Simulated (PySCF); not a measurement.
HS₂, charge -1, singlet, at a GFN2-xTB geometry (a state made from the parent by changing its charge) (in this run its highest filled SCF level lies above zero, so its values depend strongly on the basis, on diffuse functions most of all). Base run: PySCF with BLYP/pcseg-1.

Geometry (Å):
```xyz
3

S      0.9488    -0.4641    -0.0204
S     -0.8430     0.4984     0.0187
H     -1.6925    -0.5501     0.0273
```
Charge -1, spin multiplicity 1.
All else is at PySCF's defaults.
Base energy -796.98928 Eh.

Variants of this job, named by their change:

```json
[
 {"change": "base", "ΔE vs base (µEh)": "0.0", "SCF cycles": "10", "outcome": "converged"},
 {"change": "conv_tol = 1e-12", "ΔE vs base (µEh)": "0.0", "SCF cycles": "13", "outcome": "converged"},
 {"change": "DIIS = EDIIS", "ΔE vs base (µEh)": "-", "SCF cycles": "50", "outcome": "not converged"},
 {"change": "level_shift = 0.5 (with mf.max_cycle = 100)", "ΔE vs base (µEh)": "0.0", "SCF cycles": "28", "outcome": "converged"},
 {"change": "init_guess = sap", "ΔE vs base (µEh)": "0.0", "SCF cycles": "10", "outcome": "converged"},
 {"change": "init_guess = mod_huckel", "ΔE vs base (µEh)": "0.0", "SCF cycles": "11", "outcome": "converged"},
 {"change": "conv_tol = 1e-11", "ΔE vs base (µEh)": "0.0", "SCF cycles": "11", "outcome": "converged"},
 {"change": "DIIS = ADIIS", "ΔE vs base (µEh)": "0.0", "SCF cycles": "16", "outcome": "converged"},
 {"change": "init_guess = 1e", "ΔE vs base (µEh)": "0.0", "SCF cycles": "12", "outcome": "converged"},
 {"change": "diis_space = 2", "ΔE vs base (µEh)": "0.0", "SCF cycles": "25", "outcome": "converged"},
 {"change": "level_shift = 1.0 (with mf.max_cycle = 100)", "ΔE vs base (µEh)": "0.0", "SCF cycles": "55", "outcome": "converged"},
 {"change": "conv_tol_grad = 1e-7", "ΔE vs base (µEh)": "0.0", "SCF cycles": "12", "outcome": "converged"},
 {"change": "diis = off; damp = 0.3 (with mf.diis_start_cycle = 200; with mf.max_cycle = 150)", "ΔE vs base (µEh)": "-", "SCF cycles": "150", "outcome": "not converged"}
]
```
